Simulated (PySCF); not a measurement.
Simulated characterisation data

Equivalent nuclei averaged, one computed conformer, no solvent model, no relativistic terms. GFN2-xTB structure; σ from GIAO-PBE0/pcSseg-1; PySCF 2.14.

Chemical shifts δ = σref − σ; $^{1}$H (σref 31.72), $^{13}$C (σref 186.93) against TMS, all at this level. Splittings of carbon signals by F and P are missing where no couplings were computed. Where no couplings were computed, multiplicities follow the n + 1 count of equivalent neighbours, and m marks all less simple cases (inequivalent or close neighbours, rings, F or P nearby). Shifts are as computed. Against solution values, carbons near 30 ppm lie about +3 ppm off and those near 130 ppm about +5 ppm. Of 1211 compounds with measured shifts, 218 miss one by over three times the rms of a fit or turn the order of signals round; such compounds aren't used in these exercises. OH and NH positions are gas-phase values without hydrogen bonding to other molecules.

**1.** `C[C@@H]1[C@H](C#N)CN1[SiH2]P`, C₅H₁₁N₂PSi. $^{1}$H NMR (600 MHz, computed): δ 5.10 (m, 1H), 5.09 (m, 1H), 4.15 (m, 1H), 4.01 (m, 1H), 3.85 (m, 1H), 3.39 (m, 1H), 1.78 (d, 3H), 1.00 (m, 2H). $^{13}$C{$^{1}$H} NMR (computed): δ 123.9 (C), 59.5 (CH), 53.4 (CH2), 24.4 (CH), 22.9 (CH3).

**2.** SMILES CNP1(=N[SiH3])C=CC=C1, C₅H₁₁N₂PSi. $^{1}$H NMR (600 MHz, computed): δ 6.88 (m, 2H), 5.96 (m, 2H), 4.76 (m, 3H), 2.61 (m, 3H), 1.35 (br s, 1H). $^{13}$C{$^{1}$H} NMR (computed): δ 147.2 (CH), 137.1 (CH), 27.9 (CH3).

**3.** `InChI=1S/C8H16FN/c1-4-8(5-6-9)7-10(2)3/h7H,4-6H2,1-3H3/b8-7+`. $^{1}$H NMR (600 MHz, computed): δ 5.83 (s, 1H), 4.57 (m, 2H), 2.52 (s, 6H), 2.40 (m, 2H), 2.21 (q, 2H), 1.12 (t, 3H). $^{13}$C{$^{1}$H} NMR (computed): δ 144.8 (CH), 122.4 (C), 87.2 (CH2), 45.8 (CH2), 43.0 (CH3), 29.4 (CH2), 10.0 (CH3).

Cost: 3 timed runs behind this (PBE0/pcSseg-1 NMR shielding; inputs of 20 to 26 atoms) needed 50 s to 2.8 min of wall time each, on one thread of various Arm Neoverse and Intel Xeon processors. The hosts were shared, so the times are rough.
